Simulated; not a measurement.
A nudged elastic band was laid between two geometries of C2H6O3Si (12 atoms, charge 0, multiplicity 1).

Method: RKS B3LYP/STO-3G.

| Quantity | Value |
| --- | --- |
| movable images | 7 |
| climbing image | yes |
| spring | 5.0 eV/Å² |
| optimiser | quadratic models (default) |
| start path | IDPP |
| force threshold | 0.05 eV/Å |
| iteration limit | 60 |
| end points | relaxed |

Image 0:

```xyz
12
Properties=species:S:1:pos:R:3
O 0.179 -0.460 2.143
C 1.179 -1.038 1.649
O 1.292 -1.339 0.288
Si -0.157 -0.835 -0.563
C -0.392 1.050 -0.509
O -1.318 1.412 -1.603
H 2.095 -1.383 2.199
H 0.114 -1.261 -1.916
H -1.316 -1.534 -0.050
H 0.594 1.554 -0.622
H -0.786 1.349 0.486
H -1.408 2.428 -1.468
```

Image 8:

```xyz
12
Properties=species:S:1:pos:R:3
O 0.491 -2.806 0.882
C 1.213 -1.886 1.342
O 1.047 -0.546 0.979
Si -0.278 -0.422 -0.167
C -0.331 1.440 -0.521
O -1.408 1.687 -1.503
H 2.057 -1.992 2.074
H 0.009 -1.158 -1.379
H -1.524 -0.858 0.427
H 0.658 1.778 -0.904
H -0.504 1.999 0.426
H -1.352 2.707 -1.621
```

**Question.** What changes between the two ends?

**Answer.** No bond is made or broken. The dihedral C2–O3–Si4–H9 goes from -61 to 62°.

**Question.** Give the energies along the band, and the barrier.

**Answer.** It converged. The highest image is number 4 of 0 to 8, 0.124 eV above the first end and 0.105 eV above the last; the last end lies 0.019 eV above the first. A vibrational analysis at the climbing image gives one clearly imaginary mode, 63i cm⁻¹: a first-order saddle point. Limits of this set-up: minimal basis.

```tsv
image	path coordinate (Å)	energy (eV)	dihedral C2–O3–Si4–H9 (°)
0	0.00	0.000	-61
1	0.51	0.022	-48
2	1.02	0.068	-33
3	1.53	0.107	-17
4	2.04	0.124	1
5	2.48	0.113	17
6	2.93	0.082	33
7	3.37	0.041	48
8	3.82	0.019	62
```

**Question.** What is the geometry of the highest image?

**Answer.** 
```xyz
12
Properties=species:S:1:pos:R:3:forces:R:3
O 0.005 -1.971 2.217 0.00 0.01 0.00
C 1.080 -1.527 1.754 0.01 -0.01 0.01
O 1.246 -0.851 0.537 -0.01 -0.01 0.00
Si -0.193 -0.593 -0.417 0.00 0.01 0.00
C -0.295 1.284 -0.680 0.00 0.00 0.00
O -1.349 1.542 -1.684 0.00 0.00 0.00
H 2.090 -1.605 2.245 0.00 0.00 0.00
H 0.040 -1.264 -1.677 0.00 0.00 0.00
H -1.395 -1.097 0.210 0.00 0.00 0.00
H 0.694 1.668 -1.014 0.00 0.00 0.00
H -0.516 1.790 0.286 0.00 0.00 0.00
H -1.331 2.569 -1.744 0.00 0.00 0.00
```

**Question.** What are the harmonic wavenumbers there?

**Answer.** 63i, 41, 143, 217, 262, 325, 331, 556, 657, 737, 781, 823, 935, 958, 986, 1087, 1127, 1219, 1277, 1319, 1437, 1589, 1684, 1831, 2652, 2696, 3207, 3225, 3322, 3677 cm⁻¹.

Run time: 2 min on 1 thread of Intel(R) Xeon(R) Platinum 8488C (Sapphire Rapids) (shared host), peak memory 0.13 GiB.
